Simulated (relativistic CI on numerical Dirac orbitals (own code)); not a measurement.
**Sensitivity of the levels of Hs XXXII to α and to the nuclear radius**

Method of calculation: Dirac-Coulomb-Breit CI, KLI orbitals optimised for each configuration, derivatives by finite differences, unscaled Slater integrals, QED left out (own radial code, finite nucleus).

CI space (outside the closed core [Kr] 4d10 4f14): 5s2.5p6.5d9, 5s2.5p6.5d8.5f, 5s2.5p5.5d10, 5s2.5p6.5d8.6s, 5s2.5p5.5d9.5f, 5s.5p6.5d10, 5s2.5p6.5d8.6p, 5s2.5p6.5d7.6s2. Levels of other configurations are missing.

With x = (α/α₀)² − 1 an excitation energy changes as ω = ω₀ + qx; K = 2q/ω₀ is the relative enhancement. Terms are leading LS components, so labels can repeat. The field-shift factor is F = δν/δ⟨r²⟩ for the transition from the lowest level.

Lowest level 5s2.5p6.5d9 2D_5/2.

```
                  Level  ω₀ (cm⁻¹)  q (cm⁻¹)         K  F (GHz/fm²)
     5s2.5p6.5d9 2D_3/2     237582    241700      2.03         67.8
   5s2.5p5.5d10 2P°_3/2    1451149    118100     0.163          220
 5s2.5p6.5d8.5f 4D°_5/2    1459841    -10320   -0.0141          199
 5s2.5p6.5d8.5f 4F°_7/2    1470673     -5373  -0.00731          202
5s2.5p6.5d8.5f 2I°_13/2    1488391    -11490   -0.0154          201
   5s2.5p5.5d10 2P°_3/2    1489584    119800     0.161          226
 5s2.5p6.5d8.5f 4G°_9/2    1491172     -6715  -0.00901          204
 5s2.5p6.5d8.5f 2F°_5/2    1491648     -4678  -0.00627          204
5s2.5p6.5d8.5f 4H°_11/2    1500400     -7866   -0.0105          203
 5s2.5p6.5d8.5f 2G°_7/2    1512666     -5173  -0.00684          206
 5s2.5p6.5d8.5f 2D°_3/2    1515037     -7424   -0.0098          206
 5s2.5p6.5d8.5f 2H°_9/2    1528252     -6664  -0.00872          206
5s2.5p6.5d8.5f 4I°_15/2    1530690     37320    0.0488          226
```

At this charge energies of transitions that change n are usually good to better than 1 %, and those within a shell (Δn = 0) to a few per cent.
